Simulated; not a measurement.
A nudged elastic band was laid between two geometries of F3GeH + H2O (8 atoms, charge 0, multiplicity 1).

Theory: RKS PBE-D4/def2-SVP.

* movable images: 7
* climbing image: yes
* spring: 5.0 eV/Å²
* optimiser: quadratic models (default)
* start path: through a guess of the saddle point
* force threshold: 0.05 eV/Å
* iteration limit: 60
* end points: relaxed

Image 0:

```xyz
8
Properties=species:S:1:pos:R:3
Ge 0.167 0.016 0.155
H 0.595 0.448 1.560
F 1.623 0.012 -0.810
F -0.828 1.104 -0.800
F -0.371 -1.638 -0.089
O -2.007 -0.064 1.235
H -2.447 0.477 0.546
H -2.198 -0.984 0.960
```

Image 8:

```xyz
8
Properties=species:S:1:pos:R:3
Ge -0.530 -0.307 -0.429
H 0.168 1.173 2.303
F 0.982 -0.871 0.182
F -0.321 1.369 -0.785
F -0.858 -1.141 -1.914
O -1.850 -0.584 0.699
H -2.521 -1.157 0.275
H -0.535 0.888 2.426
```

**Question.** Which bonds break or form, and what moves?

**Answer.** Bonds broken: Ge1–H2, O6–H8. Bonds formed: Ge1–O6, H2–H8. F3GeH + H2O becomes F3GeHO + H2.

**Question.** What energy profile does the band end with?

**Answer.** It converged. The highest image is number 4 of 0 to 8, 1.81 eV above the first end and 1.39 eV above the last; the last end lies 0.42 eV above the first. Neighbouring images differ by up to 1.2 eV, so the band resolves the path poorly. A vibrational analysis at the climbing image gives one clearly imaginary mode, 1258i cm⁻¹: a first-order saddle point. The orbitals stay closed-shell, which can raise the energy where a bond breaks towards radicals; this wasn't checked here.

| image | path coordinate (Å) | energy (eV) | Ge1–H2 (Å) | O6–H8 (Å) | Ge1–O6 (Å) |
| --- | --- | --- | --- | --- | --- |
| 0 | 0.00 | 0.00 | 1.53 | 0.98 | 2.43 |
| 1 | 1.17 | 0.12 | 1.53 | 0.98 | 2.47 |
| 2 | 2.35 | 0.23 | 1.53 | 0.98 | 2.51 |
| 3 | 3.52 | 0.59 | 1.55 | 0.98 | 2.36 |
| 4 | 4.70 | 1.81 | 1.81 | 1.23 | 1.93 |
| 5 | 5.20 | 1.12 | 2.10 | 1.63 | 1.82 |
| 6 | 5.69 | 0.60 | 2.46 | 1.98 | 1.77 |
| 7 | 6.19 | 0.44 | 2.83 | 2.36 | 1.76 |
| 8 | 6.69 | 0.42 | 3.18 | 2.62 | 1.76 |

**Question.** What is the geometry of the highest image?

**Answer.** 
```xyz
8
Properties=species:S:1:pos:R:3
Ge -0.314 0.029 -0.154
H -0.134 0.843 1.455
F 1.189 -0.803 0.134
F -0.220 1.566 -0.963
F -0.936 -0.967 -1.447
O -1.823 -0.340 0.991
H -2.230 -1.230 1.079
H -0.998 0.272 1.663
```

The band took 34 iterations and of the order of 11 core-minutes.

Run time: 5.6 min on 2 threads of Arm Neoverse V2, on a shared host, peak memory 0.14 GiB.
